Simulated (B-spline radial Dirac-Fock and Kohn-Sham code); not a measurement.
# The Lr atom: differential elastic cross section for electrons at 8.67 keV

Level of theory: relativistic (Dirac) partial waves in the static field of the Dirac-Fock atom with Furness-McCarthy exchange, without polarisation or absorption potentials; a radial B-spline solver.

| θ (°) | dσ/dΩ (a₀²/sr) | Sherman function |
| --- | --- | --- |
| 0 | 723 | 0.000 |
| 0.5 | 631 | 0.000 |
| 1 | 446 | 0.000 |
| 2 | 190 | 0.000 |
| 4 | 51.5 | 0.000 |
| 8 | 8.37 | 0.000 |
| 12 | 2.56 | -0.003 |
| 16 | 1.17 | -0.007 |
| 24 | 0.377 | 0.003 |
| 32 | 0.163 | 0.039 |
| 45 | 0.0613 | 0.018 |
| 60 | 0.0312 | -0.156 |
| 75 | 0.0228 | -0.055 |
| 90 | 0.0157 | 0.245 |
| 105 | 0.00804 | 0.450 |
| 120 | 0.00554 | -0.155 |
| 135 | 0.0121 | -0.429 |
| 150 | 0.0256 | -0.252 |
| 165 | 0.0390 | -0.109 |
| 180 | 0.0445 | 0.000 |

The total elastic cross section is 4.50 a₀², the first transport cross section 0.271 a₀² and the second, weighted with (3/2) sin²θ, 0.377 a₀². The mean deflection is ⟨1 − cos θ⟩ = 0.0602, and 1.9 % of the collisions scatter beyond 90°.

On this grid of angles the cross section has a minimum near 120°.

Values without a named source are computed, but for edge energies of neutral atoms, which are taken from tables.
